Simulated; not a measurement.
Tb54+, 11 electrons, occupied as [Ne] 3s1 (the NIST ground configuration).

Method: Dirac Kohn-Sham, HCTH/407, spin-unpolarised, spherical densities, finite nucleus; Fermi nuclear charge, rms radius 5.06 fm; computed with a radial shooting solver on a logarithmic mesh with Libxc functionals.

Energy parts (eV):
total: -231733.77
kinetic: 258705.66
electron-nucleus: -507579.33
Hartree: 20417.37
exchange-correlation: -3277.47

Orbitals (lengths in bohr, moments of r in powers of bohr; r(max) is where P^2 peaks; r(90%) holds 90 % of the orbital's charge):
| orbital | occ. | eigenvalue (eV) | r(90%) | <r^2> | <r> | r(max) |
|---|---|---|---|---|---|---|
| 1s1/2 | 2 | -56006.38 | 0.0389 | 0.0006309 | 0.02150 | 0.01364 |
| 2s1/2 | 2 | -12554.46 | 0.139 | 0.009468 | 0.08939 | 0.07702 |
| 2p1/2 | 2 | -12195.06 | 0.122 | 0.006827 | 0.07445 | 0.05799 |
| 2p3/2 | 4 | -11419.94 | 0.131 | 0.007958 | 0.08105 | 0.06376 |
| 3s1/2 | 1 | -5170.235 | 0.312 | 0.05248 | 0.2144 | 0.2050 |

The highest occupied level is 3s1/2 at -5170.2 eV. For comparison, the ionisation energy in NIST's Atomic Spectra Database is 5217 eV (theoretical). In exact Kohn-Sham theory the highest level is minus the ionisation energy, but local and semilocal functionals leave it too shallow, through self-interaction and a potential that decays too fast; potentials with the right tail come closer. The electron density at the nucleus is 6.778e+05 e/bohr^3. The density falls to 0.001 e/bohr^3 at r = 0.57 bohr.

Beside tabulated values, note that spin-unpolarised runs miss the spin-polarisation part of the exchange energy of open shells.

The calculation behind this took 0.04 s (wall time) on one thread (processor not recorded).
